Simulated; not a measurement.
`[CH3][AlH][BH]S` + `NBO` → `[CH3][AlH][O]BN` + `BS`  (cleavage of the Al–B bond)

Computed with an electronic-structure code on PBE0-D4/def2-TZVP structures; ΔE is electronic, products minus reactants. CCSD(T)/CBS adds triple-zeta CCSD(T) − MP2 to the extrapolated MP2 energy (def2 sets, frozen cores). This one scheme is used for every species. One conformer a species, not always the lowest.

**Question.** Is it downhill or uphill in electronic energy at CCSD(T)/CBS, and by how much? (Best estimate.)

**Answer.** The program gave: Downhill: ΔE = -40.5 kcal/mol.

**Question.** What do these levels give: HF/def2-TZVPP, MP2/def2-TZVPP, CCSD/def2-TZVPP, CCSD(T)/def2-TZVPP, MP2/def2-QZVPP, SCS-MP2/def2-QZVPP? (Best estimate.)

**Answer.** The program gave: HF/def2-TZVPP -45.2, MP2/def2-TZVPP -42.5, CCSD/def2-TZVPP -41.2, CCSD(T)/def2-TZVPP -40.6, MP2/def2-QZVPP -42.5, SCS-MP2/def2-QZVPP -42.9 kcal/mol.

Largest T1 diagnostic among the species: 0.015.

In def2-TZVPP, CCSD(T) changes the Hartree–Fock value by +4.6 kcal/mol (the triples alone add +0.7 kcal/mol) and MP2 changes it by +2.8 kcal/mol. From PBE to PBE0 (25 % exact exchange), in def2-TZVPP and without D4, ΔE moves by −1.3 kcal/mol.

Wall-clock times of runs on species here (5 to 12 atoms): PBE0-D4/def2-TZVPP single point (4 runs), 0.55 to 2.9 s each; PBE0-D4/def2-TZVP relaxation (4 runs), 4.1 s to 3.1 min each. They ran on 2 to 4 threads of various AMD EPYC and Arm Neoverse processors (where recorded). Some hosts were shared, so the times are rough. The program was a development build.
